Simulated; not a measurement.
AlH7OSi2, SMILES `[AlH2][O][SiH2][SiH3]`. Charge 0, multiplicity 1.

Cartesian coordinates in Å:
```
Al -0.0059 0.8734 -2.5424
O 0.3361 0.7004 -0.9040
Si 0.5769 0.6045 0.7028
Si -0.4905 -1.2911 1.5777
H -1.2051 1.8147 -2.9548
H 0.8920 0.0781 -3.5689
H 2.0374 0.5340 0.9936
H 0.0481 1.8251 1.3771
H 0.0488 -2.5340 0.9591
H -0.2830 -1.3669 3.0506
H -1.9549 -1.2382 1.3093
```

(1) List the harmonic frequencies (cm⁻¹, unscaled) at PBE0-D4/def2-TZVP. (Best estimate.)

## Answers

(1) The calculation gave: 7, 33, 53, 104, 177, 350, 402, 507, 551, 558, 612, 618, 748, 785, 837, 903, 933, 939, 958, 1135, 1948, 1955, 2189, 2192, 2206, 2216, 2218.

Wall time of a run on this molecule: PBE0-D4/def2-TZVP vibrational analysis, 2.4 min. It ran on 4 threads of Arm Neoverse V1. Shared host; development build.
